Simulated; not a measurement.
Two structures of C₂H₈SSi, singlet, reached by relaxing down either side of one saddle point (PBE0-D4/def2-TZVP). Energies are electronic, without zero-point energy. Basis: def2-TZVPP and def2-QZVPP; cores frozen in the correlated methods. Extrapolation: Hartree–Fock as exp(−7.88 √X), correlation as X^−2.97. First:

```csv
atom,x (Å),y (Å),z (Å)
Si1,-0.0746,0.2384,-0.4455
H2,-0.6599,1.4260,-1.1285
S3,0.4305,-1.2413,-1.9210
H4,-0.8217,-1.3715,-2.3899
C5,1.5397,0.6937,0.3700
C6,-1.3145,-0.4269,0.7804
H7,1.9930,-0.1785,0.8474
H8,2.2489,1.0937,-0.3575
H9,1.3748,1.4540,1.1379
H10,-0.9151,-1.3023,1.2975
H11,-2.2418,-0.7204,0.2830
H12,-1.5595,0.3351,1.5263
```

Second:

```xyz
12
angstrom
Si 0.2582 -0.7892 -0.2375
H -1.0798 1.8379 -1.7250
S 0.4096 -1.9957 -1.7588
H -0.9193 1.2176 -2.1115
C 1.5740 0.4073 0.2997
C -1.2158 -0.6852 0.8886
H 1.8974 0.1791 1.3202
H 2.4354 0.3639 -0.3657
H 1.1760 1.4267 0.3082
H -0.9224 -0.9170 1.9172
H -1.9957 -1.3781 0.5748
H -1.6177 0.3327 0.8898
```

(1) Which bonds change from the first to the second?

(2) Give the saddle point's structure and its height above each. (An estimate is asked for; the value comes from the calculation.)

T1 diagnostic: at most 0.015.

## Answers

(1) C₂H₈SSi (C[SiH](C)S) → C₂H₆SSi (C[Si](C)=S) + H₂; bonds formed: H2–H4; bonds broken: Si1–H2, S3–H4.

(2) Computed: 2.129 eV above the first and 0.941 eV above the second (CCSD(T) at an estimated basis limit (MP2 extrapolated from triple and quadruple zeta, plus CCSD(T) − MP2 in triple zeta)).
```xyz
12
angstrom
Si 0.0420 -0.3164 -0.3879
H -0.6414 0.8769 -1.4156
S 0.2508 -1.6572 -1.8908
H -0.4395 0.0803 -1.9379
C 1.4959 0.6366 0.2569
C -1.3288 -0.4682 0.8513
H 2.0695 -0.0299 0.9107
H 2.1516 0.9383 -0.5610
H 1.1984 1.5132 0.8366
H -1.0430 -1.2405 1.5742
H -2.2503 -0.7953 0.3679
H -1.5054 0.4621 1.3957
```

For scale, one of the runs: CCSD(T)/def2-TZVPP, 258 basis functions, launched by `dft run in.yaml --threads 4 --pin off --events-out ev --progress --plain --max-ram 9574MiB`. Hardware: 4 CPU threads of an Arm Neoverse V1, shared host. Wall time 110 s; peak host memory 5.6 GiB.
